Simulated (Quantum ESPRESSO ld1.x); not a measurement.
Problem. All-electron atom: the thorium ion Th3+ in [Rn] 5f1 (the NIST ground configuration). Method: Dirac Kohn-Sham, revPBE, spin-unpolarised, spherical densities, point nucleus; open shells fill j = l - 1/2 first; computed with ld1.x of Quantum ESPRESSO 7.5. Some entries of the table are withheld. Estimate them.

| orbital | occ. | eigenvalue (eV) | <1/r> (bohr^-1) | <r^2> (bohr^2) |
|---|---|---|---|---|
| 1s1/2 | 2 | -109837 | 118.3 | 0.0002780 |
| 2s1/2 | 2 | -20358.7 | (1) | 0.004112 |
| 2p1/2 | 2 | -19612.0 | (2) | 0.002849 |
| 2p3/2 | 4 | -16177.2 | (3) | 0.004017 |
| 3s1/2 | 2 | -5114.12 | 10.84 | 0.02660 |
| 3p1/2 | 2 | -4776.27 | 10.74 | 0.02397 |
| 3p3/2 | 4 | -3989.50 | 8.775 | 0.03013 |
| 3d3/2 | 4 | -3452.69 | 8.678 | 0.02268 |
| 3d5/2 | 6 | -3291.34 | 8.274 | 0.02432 |
| 4s1/2 | 2 | -1298.64 | 4.639 | 0.1241 |
| 4p1/2 | 2 | -1147.71 | 4.525 | (4) |
| 4p3/2 | 4 | -944.973 | 3.850 | (5) |
| 4d3/2 | 4 | -704.032 | (6) | 0.1530 |
| 4d5/2 | 6 | -666.556 | (7) | 0.1621 |
| 4f5/2 | 6 | -350.538 | 3.248 | 0.1589 |
| 4f7/2 | 8 | -340.985 | 3.195 | 0.1635 |
| 5s1/2 | 2 | -299.370 | 2.036 | 0.5452 |
| 5p1/2 | 2 | -242.057 | 1.922 | 0.5975 |
| 5p3/2 | 4 | -195.748 | 1.675 | 0.7344 |
| 5d3/2 | 4 | -112.254 | 1.448 | 0.9554 |
| 5d5/2 | 6 | -105.480 | 1.396 | 1.017 |
| 6s1/2 | 2 | -64.7418 | 0.8565 | 2.667 |
| 6p1/2 | 2 | -48.4393 | 0.7596 | 3.325 |
| 6p3/2 | 4 | -40.7114 | 0.6655 | 4.169 |
| 5f5/2 | 1 | (8) | 0.8450 | 2.993 |
| 5f7/2 | 0 | (9) | 0.8252 | 3.137 |

Solution. 
(1) 2s1/2 <1/r> (bohr^-1): 29.76
(2) 2p1/2 <1/r> (bohr^-1): 29.64
(3) 2p3/2 <1/r> (bohr^-1): 22.21
(4) 4p1/2 <r^2> (bohr^2): 0.1243
(5) 4p3/2 <r^2> (bohr^2): 0.1525
(6) 4d3/2 <1/r> (bohr^-1): 3.667
(7) 4d5/2 <1/r> (bohr^-1): 3.526
(8) 5f5/2 eigenvalue (eV): -22.7648
(9) 5f7/2 eigenvalue (eV): -22.1328

The run behind this needed 2.3 s on one thread (processor not recorded).
